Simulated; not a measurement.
Reactions of `FCO[SiH2]F`.

Calculated with an electronic-structure code (gas phase, PBE0-D4/def2-TZVP geometries, no zero-point term in ΔE). CCSD(T)/CBS is the MP2 limit (def2-TZVPP, def2-QZVPP) plus CCSD(T) − MP2 in def2-TZVPP, frozen cores. This one scheme is used for every species, atoms too. DFT in def2-TZVPP. No spin–orbit coupling; open shells (•) take unrestricted orbitals. Spin–orbit coupling would lower the free atoms: a little for C, F, O, Si. Scalar relativity is left out up to krypton. Each species was taken in one conformer, which may not be the lowest.

| reaction | B2PLYP (kJ/mol) | CCSD/CBS(def2) (kJ/mol) | CCSD(T)/CBS(def2) (kJ/mol) |
| --- | --- | --- | --- |
| `FCO[SiH2]F` → C• + 2 F• + 4 H• + O• + Si• | 3401 | 3399 | 3449 |
| `FCO[SiH2]F` + `[AlH2][SH]` → `F[SiH2][S][AlH2]` + `OCF` | 37 | 35 | 32 |
| `FCO[SiH2]F` → `C[Si](O)(F)F` | -322 | -332 | -331 |
| `FCO[SiH2]F` + `O[SiH](O)O` → `O[SiH](O)O[SiH2]F` + `OCF` | -24 | -26 | -25 |
| `FCO[SiH2]F` + `[OH][Zn-]1[O]C(C(F)(F)F)=CC(C(F)(F)F)=[O+]1` → `O[SiH2]OCF` + `[F][Zn-]1[O]C(C(F)(F)F)=CC(C(F)(F)F)=[O+]1` | 10 | 6 | 8 |
| `FCO[SiH2]F` → `[O]CF`• + `F[SiH2]`• | 493 | 514 | 520 |
| `FCO[SiH2]F` + `CN([SiH3])[SiH2]F` → `CN([SiH2]F)[SiH2]F` + `FCO[SiH3]` | 0 | 0 | 0 |
| `FCO[SiH2]F` + `CBO` → `CBO[SiH2]F` + `OCF` | 0 | -2 | -2 |
| `FCO[SiH2]F` + `BCl` → `FCO[SiH2]BCl` + H–F | 181 | 174 | 169 |
| `FCO[SiH2]F` → `OCF` + `F[SiH]` | 303 | 307 | 307 |

Largest T1 diagnostic: 0.021, for `[O]CF`•.

Wall-clock times of runs on species here (2 to 17 atoms): PBE0-D4/def2-TZVPP single point (21 runs), 0.15 to 11 s each on 2 to 11 threads, plus one NVIDIA H100 GPU for 3 of the runs; CCSD(T)/def2-TZVPP single point (19 runs), 0.25 s to 16 min each on 2 to 4 threads, plus one NVIDIA H100 GPU for 2 of the runs. They ran on various AMD EPYC, Arm Neoverse and Intel Xeon processors (where recorded). Some hosts and some GPUs were shared with other jobs. The program was a development build.
